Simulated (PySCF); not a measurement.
Work out the structure from these simulated measurements.

Formula: C3H8F2OSi2.

| Item | Value |
| --- | --- |
| UV, first state | lowest singlet excitation: 5.80 eV (214 nm, f = 0.046) [TDDFT B3LYP/def2-SVPD] |
| Rotational structure | rotational constants A, B, C: 1.389, 1.126, 0.892 GHz [GFN2-xTB] |
| 13C NMR | chemical shifts (computed TMS as zero) by class: 163.6 (1 C), 150.8 (1 C), 66.4 (1 C) ppm [GIAO PBE0/pcSseg-1] |
| UV, strongest line | among the 8 lowest singlet transitions: S2 at 6.31 eV (197 nm, f = 0.113) [TDDFT B3LYP/def2-SVPD] |
| Dipole | 0.58 D [B3LYP/def2-SVPD] |
| NMR, other nuclei | isotropic shieldings of nuclei other than C and H, by class: 329 (1 O), 340 (1 F), 356 (1 F), 386 (1 Si), 414 (1 Si) ppm [GIAO PBE0/pcSseg-1] |

The electronic properties come from PySCF, for the isolated species, density fitting. Levels stand in brackets. Geometry: GFN2-xTB, one conformer, isolated molecule. NMR classes are plain means over equivalent atoms (diastereotopic ones count apart unless rotation or inversion swaps them), as if these changed places fast.

Problem. Propose a structure and show how it fits.

Solution. Numbering: `[F:1]/[CH:2]=[C:3](/[F:4])[C@H:5]([SiH3:6])[O:7][SiH3:8]`. Its formula, C3H8F2OSi2, gives 1 degree of unsaturation: 0 rings and 1 π bond in the structure found. 3 carbons fall into 3 classes; from least to most shielded: vinylic C–F carbon [C3] (163.6 ppm), vinylic C–F carbon [C2] (150.8 ppm), sp3 carbon bound to oxygen [C5] (66.4 ppm). The other shieldings belong to: 329 ppm, silyl ether oxygen [O7]; 340 ppm, vinyl fluorine [F4]; 356 ppm, vinyl fluorine [F1]; 386 ppm, oxygen-bound silicon [Si8]; 414 ppm, SiH3 silicon [Si6]. The optimised geometry has point group C1 and is an asymmetric top. Structure: `C(=C(\F)[C@@H](O[SiH3])[SiH3])/F`. Computed isomers that give other values at the same levels: `CO[SiH2]C([SiH3])=C(F)F` (13C chemical shifts (computed TMS as zero) by class: 167.3 (1 C), 67.7 (1 C), 54.0 (1 C) ppm); `FC(F)O[C@]1([SiH3])C[SiH2]1` (13C chemical shifts (computed TMS as zero) by class: 127.2 (1 C), 56.9 (1 C), 9.1 (1 C) ppm). The assignments are read from this structure; whether some other isomer fits the data as well wasn't checked. The mirror image fits equally.

The values belong to the conformer `[F:1]/[CH:2]=[C:3](/[F:4])[C@H:5]([SiH3:6])[O:7][SiH3:8]`: C2–C3–C5–Si6 80°, C3–C5–O7–Si8 -67°.

Wall time of the runs with 16 atoms in the input: PBE0/pcSseg-1 NMR shielding (3 runs), 50 to 56 s each; TDDFT B3LYP/def2-SVPD, 95 s. They ran on one thread of Arm Neoverse N1. Each time covers all that its run computed. The hosts were shared with other jobs, which can slow a run.
